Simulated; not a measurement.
Calculated with an electronic-structure code (gas phase, PBE0-D4/def2-TZVP geometries, no zero-point term in ΔE). CBS: MP2 limit from def2 TZ/QZ plus the TZ coupled-cluster correction, frozen cores. This one scheme is used for every species. Functionals use def2-TZVPP. B3LYP here is the variant with VWN-RPA as its local correlation; programs differ in this. Scalar relativity is left out up to krypton.

Reaction (ligand exchange at a Zn–C bond): `C#[C][ZnH]` + `BNC` → `B[N](C)[ZnH]` + acetylene

```tsv
level	ΔE (kcal/mol)	difference from CCSD(T)/CBS
PBE-D4	7.8	1.0
r2SCAN-D4	7.9	1.1
PBE0-D4	8.5	1.7
B3LYP-D4	8.0	1.2
ωB97X-V	8.5	1.7
ωB97M-V	8.6	1.8
B2PLYP	8.4	1.6
PBE	8.5	1.7
r2SCAN	8.1	1.3
PBE0	9.1	2.3
B3LYP	9.1	2.3
HF/def2-TZVPP	11.3	4.5
MP2/def2-TZVPP	7.3	0.5
SCS-MP2/def2-TZVPP	7.8	1.0
CCSD/def2-TZVPP	8.0	1.2
CCSD(T)/def2-TZVPP	7.6	0.8
HF/def2-QZVPP	10.7	3.9
MP2/def2-QZVPP	6.7	-0.1
SCS-MP2/def2-QZVPP	7.1	0.3
HF/CBS(def2)	10.7	3.9
MP2/CBS(def2)	6.5	-0.3
CCSD/CBS(def2)	7.2	0.4
CCSD(T)/CBS	6.8	0
```

Largest T1 diagnostic among the species: 0.016.

The D4 term adds −1.2 kcal/mol with B3LYP and −0.6 kcal/mol with PBE0; it sums over pairs of atoms, weighted by their polarisabilities, and B3LYP, whose exchange is more repulsive, gets the larger term. In def2-TZVPP, CCSD(T) changes the Hartree–Fock value by −3.7 kcal/mol (the triples alone add −0.4 kcal/mol) and MP2 changes it by −4.0 kcal/mol.

CCSD(T)/CBS has its own doubt, a few kJ/mol, so smaller differences from it don't rank the levels.

Wall-clock times of runs on species here (4 to 10 atoms): PBE-D4/def2-TZVPP single point (4 runs), 0.4 to 2.1 s each on 2 to 4 threads; B97M-V/def2-TZVPP single point (3 runs), 0.85 to 3.6 s each on 2 to 4 threads; MP2/def2-QZVPP single point, 4.6 s on 4 threads; PBE0-D4/def2-TZVP vibrational analysis (2 runs), 6 to 28 s each on 2 to 4 threads. They ran on various AMD EPYC, Arm Neoverse and Intel Xeon processors (where recorded). Some hosts were shared, and the program was a development build.
